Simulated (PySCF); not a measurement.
Species: C7H7O2 (charge -1).
Z-matrix (Å and degrees, GFN2-xTB geometry), rows numbered from 1:
```
O 
C   1  1.2427
O   2  1.3972  1  120.20
C   3  1.3713  2  107.35  1  -179.99
C   4  1.3558  3  110.59  2    -0.02
C   2  1.4035  1  132.11  3  -179.94
C   6  1.4675  2  124.12  1    -0.04
C   7  1.5076  6  121.96  2   144.03
C   8  1.5018  7   60.11  6   111.02
H   4  1.0750  3  116.77  2  -179.77
H   5  1.0781  4  125.67  3   179.93
H   7  1.0850  6  111.57  2     0.00
H   8  1.0809  7  117.81  9  -107.73
H   8  1.0830  7  119.33  9   107.69
H   9  1.0829  7  119.30  8  -107.65
H   9  1.0808  7  117.80  8   107.69
```

A PySCF run (density fitting, gas phase, GFN2-xTB geometry) gave HOMO 1.41 eV, LUMO 4.30 eV.

Question: Which of these levels was it?
A. revPBE/6-31G*
B. PBE/pcSseg-1
C. wB97X-D/cc-pVDZ
D. PW91/def2-SVPD
E. B3LYP/ANO-RCC-VDZP

Answer: B. It is PBE/pcSseg-1. All candidates on this geometry:

| level and settings | kind | basis functions | SCF cycles | E (Eh) | HOMO (eV) | LUMO (eV) |
| --- | --- | --- | --- | --- | --- | --- |
| PW91/def2-SVPD | GGA | 242 | 19 | -420.9740 | 1.04 | 3.18 |
| B3LYP/ANO-RCC-VDZP, grid level 3, fitting basis def2-universal-jkfit | global hybrid | 161 | 14 | -421.5143 | 0.73 | 3.48 |
| PBE/pcSseg-1, level shift 0.2 Eh | GGA | 188 | 14 | -420.8558 | 1.41 | 4.30 |
| revPBE/6-31G*, grid level 1 | GGA | 140 | 14 | -421.2492 | 2.05 | 5.73 |
| wB97X-D/cc-pVDZ, energy threshold 1e-11 Eh | range-separated hybrid | 161 | 15 | -421.2630 | -0.97 | 7.53 |

The nearest other candidate, by the summed differences of HOMO and LUMO, is PW91/def2-SVPD: its HOMO differs by -0.37 eV and its LUMO by -1.12 eV. wB97X-D ran without the empirical dispersion term, which would shift the total energy alone. Cycle counts include a coarse-grid stage where the run had one. All basis functions are spherical, in the Pople sets too. ANO-RCC sets were contracted for a scalar-relativistic Hamiltonian, but ran non-relativistically here. The HOMO energy is positive at B3LYP/ANO-RCC-VDZP, PBE/pcSseg-1, PW91/def2-SVPD and revPBE/6-31G*; such an orbital is held in place by the finite basis.

Time and hardware: 5 timed runs behind this (inputs of 16 atoms) needed 19 to 63 s of wall time each (median 39 s), on one thread of Arm Neoverse V2. Among them: revPBE/6-31G* indirect spin-spin coupling, 19 s; PBE/pcSseg-1 indirect spin-spin coupling, 37 s; wB97X-D/cc-pVDZ indirect spin-spin coupling, 39 s; PW91/def2-SVPD NMR shielding, 63 s. The times give a sense of scale, and aren't a controlled comparison. The hosts were shared, so the times are rough.
